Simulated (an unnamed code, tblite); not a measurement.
Forces on `c1c[se]c(-c2ccc(-c3ccc(-c4ccc(-c5ccc[se]5)[se]4)[se]3)[se]2)c1` at its PBE-D4/def2-SVP geometry. The state is a singlet with charge 0.

The xTB rows come from tblite. Single mean-field runs in def2-TZVP are fitted with def2-universal-jkfit.

GFN2-xTB (tblite), largest force 0.75 eV/Å:

```xyz
37
positions Å, forces eV/Å
C    -8.403   -2.874    2.038    0.037    0.248    0.235
C    -8.479   -1.936    3.047    0.024   -0.365   -0.392
Se   -6.914   -0.922    3.158   -0.098   -0.242   -0.189
C    -6.233   -1.938    1.709   -0.280   -0.375   -0.220
C    -4.919   -1.715    1.157    0.090   -0.299   -0.362
C    -4.314   -2.388    0.095   -0.050    0.110    0.144
C    -3.008   -1.965   -0.244    0.041    0.174    0.154
C    -2.478   -0.925    0.520   -0.136   -0.234   -0.161
C    -1.197   -0.288    0.418    0.129    0.241    0.172
C    -0.667    0.753    1.181   -0.017   -0.204   -0.202
C     0.639    1.174    0.837    0.036   -0.180   -0.209
C     1.243    0.498   -0.224   -0.111    0.169    0.242
C     2.542    0.691   -0.800    0.112   -0.174   -0.247
C     3.141    0.011   -1.861   -0.039    0.182    0.212
C     4.447    0.428   -2.209    0.041    0.201    0.184
C     4.982    1.468   -1.452   -0.107   -0.245   -0.190
C     6.270    2.101   -1.565    0.153    0.272    0.192
C     6.809    3.138   -0.807   -0.051   -0.211   -0.189
C     8.125    3.550   -1.167    0.077   -0.248   -0.304
C     8.683    2.859   -2.223   -0.190    0.304    0.431
Se    7.521    1.554   -2.886    0.062    0.239    0.212
Se    3.730    2.016   -0.136   -0.004   -0.134   -0.135
Se    0.063   -0.830   -0.896   -0.006    0.138    0.147
Se   -3.743   -0.392    1.832   -0.067   -0.162   -0.131
C    -7.180   -2.878    1.307    0.119    0.143    0.076
H    -9.228   -3.566    1.817    0.583    0.450    0.116
H    -9.313   -1.750    3.735    0.521   -0.180   -0.495
H    -4.826   -3.199   -0.443    0.374    0.535    0.334
H    -2.436   -2.425   -1.065   -0.302    0.292    0.485
H    -1.237    1.216    2.001    0.297   -0.302   -0.490
H     1.155    1.986    1.372   -0.267   -0.483   -0.341
H     2.622   -0.801   -2.392    0.267    0.480    0.337
H     5.013   -0.039   -3.030   -0.311    0.301    0.497
H     6.247    3.604    0.016    0.306   -0.298   -0.495
H     8.658    4.358   -0.645   -0.395   -0.542   -0.329
H     9.675    3.000   -2.671   -0.668   -0.052    0.345
H    -6.990   -3.575    0.478   -0.170    0.450    0.563
```

PBE-D4/def2-TZVP (unnamed code), largest force 0.36 eV/Å:

```
C 0.004 0.094 0.095
C -0.211 -0.195 -0.076
Se -0.018 -0.101 -0.092
C -0.028 -0.178 -0.167
C -0.050 -0.194 -0.170
C -0.023 0.081 0.097
C 0.031 0.095 0.079
C 0.097 -0.130 -0.192
C -0.097 0.137 0.200
C -0.030 -0.100 -0.085
C 0.038 -0.077 -0.103
C 0.084 0.196 0.153
C -0.086 -0.197 -0.154
C -0.039 0.077 0.103
C 0.037 0.106 0.088
C 0.075 -0.153 -0.204
C -0.072 0.142 0.191
C -0.052 -0.108 -0.081
C 0.051 -0.079 -0.114
C 0.127 0.233 0.168
Se -0.014 0.079 0.091
Se 0.002 -0.079 -0.083
Se -0.002 0.076 0.081
Se -0.014 -0.093 -0.088
C 0.068 0.091 0.054
H 0.239 0.201 0.064
H 0.278 -0.060 -0.226
H 0.142 0.226 0.150
H -0.156 0.131 0.230
H 0.156 -0.134 -0.232
H -0.139 -0.229 -0.154
H 0.140 0.228 0.153
H -0.154 0.134 0.231
H 0.157 -0.135 -0.234
H -0.153 -0.234 -0.153
H -0.329 -0.048 0.147
H -0.055 0.195 0.234
```

BLYP-D4/def2-TZVP (unnamed code), largest force 0.66 eV/Å:

```
C -0.204 -0.024 0.097
C -0.567 -0.299 0.028
Se 0.132 0.285 0.214
C 0.081 -0.311 -0.369
C -0.221 -0.370 -0.251
C -0.161 -0.074 0.018
C 0.184 0.027 -0.083
C 0.277 -0.165 -0.336
C -0.280 0.172 0.345
C -0.181 -0.033 0.073
C 0.179 0.083 -0.021
C 0.258 0.346 0.205
C -0.261 -0.347 -0.204
C -0.181 -0.084 0.021
C 0.190 0.043 -0.069
C 0.250 -0.196 -0.352
C -0.250 0.182 0.340
C -0.218 -0.045 0.084
C 0.214 0.078 -0.047
C 0.457 0.435 0.180
Se 0.005 -0.274 -0.288
Se -0.011 0.255 0.270
Se 0.011 -0.256 -0.272
Se -0.012 0.243 0.260
C 0.156 -0.031 -0.125
H 0.298 0.245 0.075
H 0.332 -0.087 -0.286
H 0.188 0.290 0.189
H -0.215 0.162 0.297
H 0.214 -0.165 -0.298
H -0.193 -0.296 -0.191
H 0.196 0.296 0.190
H -0.212 0.165 0.298
H 0.215 -0.166 -0.301
H -0.194 -0.288 -0.184
H -0.401 -0.045 0.193
H -0.077 0.248 0.301
```

Wall times with 37 atoms in the input: BLYP-D4/def2-TZVP single point in the unnamed code, 7 s on one NVIDIA H100 GPU, with 2 threads; PBE-D4/def2-TZVP single point in the unnamed code, 8 s on one NVIDIA H100 GPU, with 2 threads. They ran on 2 threads of AMD EPYC 7R13, plus one NVIDIA H100 GPU. The times give a sense of scale, and aren't a controlled comparison. The hosts and some GPUs were shared, and the unnamed code was a development build.
